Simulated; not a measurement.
The cluster Si3O6. Total charge 0; singlet. Geometry PBE0-D4/def2-SVP, basis def2-TZVP.

```xyz
9

Si   -1.272    1.241   -0.194
Si    0.163   -1.176    0.588
Si    0.941    1.144   -1.001
O    -1.182   -0.227    0.582
O     1.854    2.022   -1.841
O    -2.440    2.211   -0.275
O     0.081   -2.808    0.562
O     0.596   -2.072    1.883
O     1.258   -0.334   -0.305
```

```tsv
run	HOMO (eV)	LUMO (eV)
A	-7.23	-4.77
B	-9.11	-4.12
C	-7.75	-4.73
D	-7.64	-4.77
```

Another isomer (singlet) lies 5.41 eV lower at PBE0-D4/def2-TZVP; other spin states weren't run for this one.

Q: The runs used B97M-V, PBE, PBE0, r2SCAN. Estimate which is which.

A: A PBE (0 % exact exchange); B PBE0 (25 % exact exchange); C B97M-V (0 % exact exchange); D r2SCAN (0 % exact exchange). Exact exchange lowers occupied and raises empty levels; among semilocal functionals meta-GGAs tend to open the gap a little, and such runs are hard to tell apart. The gap grows from 2.46 eV (PBE) to 4.99 eV (PBE0). The restricted singlet is unstable towards broken spin symmetry in Hartree–Fock (as tested in another run); at PBE-D4/def2-TZVP, PBE0-D4/def2-TZVP, B97M-V/def2-TZVP, r2SCAN-D4/def2-TZVP this wasn't settled.

Wall-clock times with 9 atoms in the input: PBE-D4/def2-TZVP single point, 2.6 s; r2SCAN-D4/def2-TZVP single point, 3.4 s; PBE0-D4/def2-TZVP single point, 4.2 s; B97M-V/def2-TZVP single point, 6 s. They ran on 4 threads of Intel Xeon 6975P-C. Each time covers all that its run computed. The hosts were shared, and the program was a development build.
